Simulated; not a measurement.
Consider the cleavage of the Si–B bond: `FC1=CB1[SiH3]` + `CO[Si](O)(O)O` → `CO[Si](O)(O)O[SiH3]` + `FC1=CB1`.

Calculated with an electronic-structure code (gas phase, PBE0-D4/def2-TZVP geometries, no zero-point term in ΔE). CBS: MP2 limit from def2 TZ/QZ plus the TZ coupled-cluster correction, frozen cores. Functionals use def2-TZVPP. B3LYP here is the variant with VWN-RPA as its local correlation; programs differ in this. One conformer a species, not always the lowest.

Problem. Is it downhill or uphill in electronic energy at CCSD(T)/CBS, and by how much? (An estimate is asked.)

Solution. The calculation gave: Downhill: ΔE = -26.9 kcal/mol.

Problem. What do these levels give: PBE-D4, PBE0-D4, ωB97X-V, B2PLYP, PBE0, B3LYP, MP2/def2-TZVPP, SCS-MP2/def2-TZVPP, HF/def2-QZVPP, SCS-MP2/def2-QZVPP, HF/CBS(def2), MP2/CBS(def2)? (Best estimate.)

Solution. The calculation gave: PBE-D4 -21.7, PBE0-D4 -23.7, ωB97X-V -26.7, B2PLYP -27.6, PBE0 -23.1, B3LYP -26.8, MP2/def2-TZVPP -27.7, SCS-MP2/def2-TZVPP -28.6, HF/def2-QZVPP -33.5, SCS-MP2/def2-QZVPP -29.0, HF/CBS(def2) -33.6, MP2/CBS(def2) -28.0 kcal/mol.

Largest T1 diagnostic among the species: 0.013.

The D4 term adds −1.0 kcal/mol with B3LYP and −0.6 kcal/mol with PBE0; it sums over pairs of atoms, weighted by their polarisabilities, and B3LYP, whose exchange is more repulsive, gets the larger term. In def2-TZVPP, CCSD(T) changes the Hartree–Fock value by +6.3 kcal/mol (the triples alone add +0.9 kcal/mol) and MP2 changes it by +5.2 kcal/mol.

Wall times of runs on species here (6 to 15 atoms): PBE-D4/def2-TZVPP single point (4 runs), 0.7 to 3.4 s each on 2 to 4 threads, plus one NVIDIA H100 GPU for one of the runs; PBE0-D4/def2-TZVP vibrational analysis (3 runs), 20 s to 3.2 min each on 2 to 4 threads. They ran on various AMD EPYC and Arm Neoverse processors. The hosts and some GPUs were shared, so the times are rough. The program was a development build.
